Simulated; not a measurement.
Born–Oppenheimer molecular dynamics of Cl3H4NSi (9 atoms, charge 0, multiplicity 1). It starts from a rough guess of a transition structure, not a stationary point.

Level of theory: UHF/def2-SVP.

* ensemble: NVE (velocity Verlet)
* time step: 0.5 fs
* steps asked: 150
* starting velocities drawn for: 600 K
* seed: 753661

Frames 0.5 fs apart, positions in Å, forces in eV/Å.

Velocities at 65 fs (Å/ps):

```
Si 0.19 11.39 -3.81
H -73.36 -55.29 -8.47
Cl 0.49 -3.21 3.37
Cl 4.95 0.67 -3.37
Cl -5.90 -8.49 4.80
H 52.84 -20.47 -1.60
N -2.43 12.56 -4.87
H 34.17 -8.73 -7.91
H 31.05 -19.16 22.92
```

```xyz
9
Properties=species:S:1:pos:R:3:forces:R:3 time_fs=65 energy_less_start_eV=-0.928 T=1624
Si -0.822 0.473 -0.162 2.81 5.74 -0.08
H -1.289 -0.695 -0.003 -2.35 -5.69 0.60
Cl -1.001 0.764 -2.215 -0.87 -0.33 -0.25
Cl -1.850 1.297 1.545 -0.23 -0.35 -0.73
Cl 0.618 2.023 -0.059 0.21 2.31 0.29
H 1.580 -1.362 0.097 -1.26 0.04 0.33
N 1.134 -0.439 0.037 -0.52 -5.16 -3.75
H 1.493 0.059 0.715 2.07 2.84 5.32
H 1.686 -0.048 -0.676 0.14 0.60 -1.73
9
Properties=species:S:1:pos:R:3:forces:R:3 time_fs=65.5 energy_less_start_eV=-1.142 T=1854
Si -0.822 0.479 -0.164 1.99 3.62 0.24
H -1.329 -0.730 -0.007 -1.53 -3.71 0.33
Cl -1.001 0.763 -2.213 -0.86 -0.30 -0.34
Cl -1.847 1.297 1.543 -0.25 -0.32 -0.68
Cl 0.615 2.019 -0.057 0.29 2.47 0.27
H 1.605 -1.373 0.096 -1.80 0.83 0.27
N 1.133 -0.433 0.035 0.16 -5.86 -2.90
H 1.512 0.058 0.717 1.77 2.48 4.83
H 1.702 -0.057 -0.667 0.23 0.80 -2.03
9
Properties=species:S:1:pos:R:3:forces:R:3 time_fs=66 energy_less_start_eV=-1.331 T=2057
Si -0.821 0.485 -0.166 1.15 1.60 0.53
H -1.372 -0.773 -0.009 -0.70 -1.84 0.10
Cl -1.000 0.761 -2.212 -0.85 -0.26 -0.43
Cl -1.845 1.298 1.542 -0.27 -0.30 -0.64
Cl 0.612 2.015 -0.054 0.38 2.64 0.26
H 1.625 -1.381 0.097 -2.21 1.36 0.21
N 1.131 -0.428 0.031 1.31 -5.65 -1.47
H 1.536 0.063 0.731 1.02 1.58 3.51
H 1.718 -0.064 -0.662 0.18 0.88 -2.07
9
Properties=species:S:1:pos:R:3:forces:R:3 time_fs=66.5 energy_less_start_eV=-1.405 T=2139
Si -0.821 0.492 -0.168 0.41 -0.07 0.75
H -1.417 -0.821 -0.012 0.03 -0.31 -0.07
Cl -1.000 0.760 -2.210 -0.84 -0.23 -0.51
Cl -1.842 1.298 1.540 -0.29 -0.29 -0.61
Cl 0.609 2.011 -0.052 0.46 2.83 0.24
H 1.641 -1.386 0.097 -2.50 1.66 0.15
N 1.130 -0.425 0.028 2.67 -4.97 0.01
H 1.562 0.072 0.753 0.09 0.53 1.89
H 1.734 -0.069 -0.662 -0.03 0.86 -1.87
9
Properties=species:S:1:pos:R:3:forces:R:3 time_fs=67 energy_less_start_eV=-1.339 T=2069
Si -0.820 0.498 -0.170 -0.19 -1.35 0.92
H -1.462 -0.869 -0.015 0.61 0.83 -0.18
Cl -1.000 0.758 -2.209 -0.83 -0.21 -0.58
Cl -1.840 1.298 1.538 -0.31 -0.28 -0.57
Cl 0.606 2.008 -0.049 0.54 3.01 0.23
H 1.650 -1.387 0.099 -2.67 1.78 0.10
N 1.130 -0.422 0.024 3.98 -4.16 1.20
H 1.589 0.082 0.780 -0.78 -0.37 0.37
H 1.751 -0.072 -0.667 -0.34 0.75 -1.48
9
Properties=species:S:1:pos:R:3:forces:R:3 time_fs=67.5 energy_less_start_eV=-1.165 T=1881
Si -0.820 0.504 -0.171 -0.64 -2.26 1.03
H -1.505 -0.916 -0.018 1.04 1.62 -0.25
Cl -1.000 0.756 -2.207 -0.83 -0.19 -0.65
Cl -1.838 1.298 1.536 -0.33 -0.28 -0.55
Cl 0.603 2.004 -0.047 0.62 3.19 0.21
H 1.653 -1.383 0.100 -2.73 1.74 0.06
N 1.130 -0.419 0.021 5.06 -3.39 1.97
H 1.613 0.091 0.808 -1.47 -1.03 -0.84
H 1.767 -0.073 -0.676 -0.72 0.60 -1.00
9
Properties=species:S:1:pos:R:3:forces:R:3 time_fs=68 energy_less_start_eV=-0.938 T=1636
Si -0.819 0.510 -0.173 -0.97 -2.90 1.11
H -1.546 -0.959 -0.021 1.36 2.14 -0.27
Cl -1.000 0.755 -2.206 -0.83 -0.17 -0.71
Cl -1.835 1.298 1.534 -0.36 -0.28 -0.52
Cl 0.600 2.001 -0.044 0.71 3.36 0.20
H 1.649 -1.376 0.101 -2.68 1.55 0.03
N 1.131 -0.418 0.018 5.81 -2.68 2.40
H 1.634 0.098 0.834 -1.95 -1.45 -1.73
H 1.781 -0.072 -0.687 -1.09 0.43 -0.50
9
Properties=species:S:1:pos:R:3:forces:R:3 time_fs=68.5 energy_less_start_eV=-0.714 T=1391
Si -0.819 0.516 -0.174 -1.21 -3.35 1.16
H -1.583 -0.996 -0.026 1.58 2.48 -0.28
Cl -1.001 0.753 -2.204 -0.82 -0.15 -0.78
Cl -1.833 1.299 1.532 -0.38 -0.28 -0.49
Cl 0.598 1.998 -0.042 0.80 3.52 0.19
H 1.639 -1.365 0.103 -2.51 1.18 0.01
N 1.133 -0.416 0.016 6.20 -1.99 2.56
H 1.651 0.101 0.855 -2.25 -1.69 -2.33
H 1.792 -0.071 -0.699 -1.41 0.28 -0.05
9
Properties=species:S:1:pos:R:3:forces:R:3 time_fs=69 energy_less_start_eV=-0.529 T=1187
Si -0.819 0.522 -0.176 -1.38 -3.66 1.20
H -1.617 -1.028 -0.031 1.74 2.69 -0.27
Cl -1.001 0.751 -2.203 -0.82 -0.13 -0.84
Cl -1.831 1.299 1.530 -0.41 -0.29 -0.46
Cl 0.595 1.995 -0.040 0.88 3.67 0.18
H 1.623 -1.351 0.105 -2.21 0.62 0.01
N 1.136 -0.415 0.013 6.23 -1.25 2.56
H 1.662 0.100 0.872 -2.40 -1.78 -2.70
H 1.800 -0.069 -0.711 -1.63 0.14 0.32
9
Properties=species:S:1:pos:R:3:forces:R:3 time_fs=69.5 energy_less_start_eV=-0.398 T=1042
Si -0.819 0.527 -0.177 -1.50 -3.89 1.22
H -1.647 -1.053 -0.036 1.85 2.81 -0.26
Cl -1.001 0.749 -2.201 -0.81 -0.12 -0.90
Cl -1.828 1.299 1.528 -0.45 -0.29 -0.42
Cl 0.592 1.993 -0.037 0.98 3.80 0.17
H 1.602 -1.335 0.106 -1.78 -0.16 0.02
N 1.140 -0.415 0.012 5.90 -0.41 2.45
H 1.667 0.095 0.881 -2.43 -1.76 -2.88
H 1.804 -0.066 -0.722 -1.75 0.02 0.59
9
Properties=species:S:1:pos:R:3:forces:R:3 time_fs=70 energy_less_start_eV=-0.325 T=961
Si -0.819 0.532 -0.178 -1.59 -4.06 1.24
H -1.672 -1.071 -0.043 1.93 2.87 -0.23
Cl -1.001 0.748 -2.200 -0.81 -0.10 -0.96
Cl -1.826 1.299 1.526 -0.48 -0.29 -0.38
Cl 0.590 1.991 -0.034 1.07 3.92 0.17
H 1.576 -1.320 0.108 -1.26 -1.15 0.06
N 1.145 -0.414 0.011 5.26 0.54 2.24
H 1.667 0.085 0.884 -2.35 -1.65 -2.90
H 1.804 -0.064 -0.732 -1.77 -0.07 0.77
9
Properties=species:S:1:pos:R:3:forces:R:3 time_fs=70.5 energy_less_start_eV=-0.304 T=937
Si -0.819 0.536 -0.179 -1.66 -4.19 1.24
H -1.692 -1.083 -0.050 1.99 2.90 -0.21
Cl -1.002 0.746 -2.199 -0.81 -0.09 -1.01
Cl -1.824 1.299 1.524 -0.52 -0.29 -0.34
Cl 0.587 1.989 -0.032 1.17 4.02 0.16
H 1.548 -1.308 0.110 -0.70 -2.25 0.09
N 1.151 -0.413 0.010 4.36 1.48 1.95
H 1.660 0.072 0.880 -2.16 -1.44 -2.73
H 1.800 -0.062 -0.740 -1.68 -0.14 0.84
```

Of the whole run (75 fs, mean temperature of the second half 1680 K): The conserved energy stayed within 1.5 meV per atom of its start (net change -0.3 meV per atom), so the integration is sound. The kinetic energy rose, since the run started high on the potential surface and went downhill. A run of 0.075 ps of so small a system gives no equilibrium averages. The orbitals were unrestricted but ended closed-shell.

Time of the run: 9.7 min on 2 threads of Arm Neoverse N1, on a shared host, peak memory 0.33 GiB.
